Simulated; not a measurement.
Ge V, configuration [Ne] 3s2 3p5 3d10 4p1 (not the ground configuration).

Method: scalar-relativistic Kohn-Sham, PBE, spin-polarised, spherical densities, finite nucleus; open shells are filled with parallel spins first; Fermi nuclear charge, rms radius 4.0742 fm; computed with a radial shooting solver on a logarithmic mesh with Libxc functionals.

Energy parts (eV):
total: -56880.460
kinetic: 57914.343
electron-nucleus: -135385.763
Hartree: 22700.130
exchange-correlation: -2109.170

Orbitals (lengths in bohr, moments of r in powers of bohr; <r^-3> diverges for s and p1/2):
\begin{tabular}{lrrrrr}
orbital & occ. & eigenvalue (eV) & <r^-3> & <1/r> & <r^4> \\ \hline
1s up & 1 & -11030.80 & - & 32.38 & 0.00002274 \\
1s down & 1 & -11030.03 & - & 32.38 & 0.00002274 \\
2s up & 1 & -1437.043 & - & 7.110 & 0.004686 \\
2s down & 1 & -1436.541 & - & 7.110 & 0.004681 \\
2p up & 3 & -1264.598 & 996.5 & 6.972 & 0.003432 \\
2p down & 3 & -1263.790 & 996.0 & 6.971 & 0.003431 \\
3s up & 1 & -231.4862 & - & 2.305 & 0.3089 \\
3s down & 1 & -229.6189 & - & 2.302 & 0.3102 \\
3p up & 3 & -178.3380 & 138.2 & 2.159 & 0.3856 \\
3p down & 2 & -176.4893 & 137.9 & 2.156 & 0.3876 \\
3d up & 5 & -90.7968 & 15.35 & 1.859 & 0.7546 \\
3d down & 5 & -89.1452 & 15.36 & 1.858 & 0.7551 \\
4s up & 0 & -57.3490 & - & 0.7791 & 15.86 \\
4s down & 0 & -55.5313 & - & 0.7836 & 15.53 \\
4p up & 1 & -45.3563 & 16.44 & 0.6845 & 26.06 \\
4p down & 0 & -43.4313 & 16.83 & 0.6902 & 25.39 \\
4d up & 0 & -28.5808 & 1.495 & 0.5200 & 79.50 \\
4f up & 0 & -17.0334 & 0.05720 & 0.3240 & 294.9 \\
5p up & 0 & -21.1157 & 5.512 & 0.3491 & 399.4 \\
\end{tabular}

The highest occupied level is 4p up at -45.356 eV. The configuration is held as typed, so some empty levels lie below it. Spin moment in Bohr magnetons: 2. The density falls to 0.001 e/bohr^3 at r = 3.09 bohr. Summed over all electrons, <r^2> = 13.67 bohr^2, which gives a Langevin (diamagnetic) susceptibility term of -10.8 x 10^-6 cm^3/mol.

Time and hardware: the run behind this took 0.13 s (wall time) on one thread (processor not recorded).
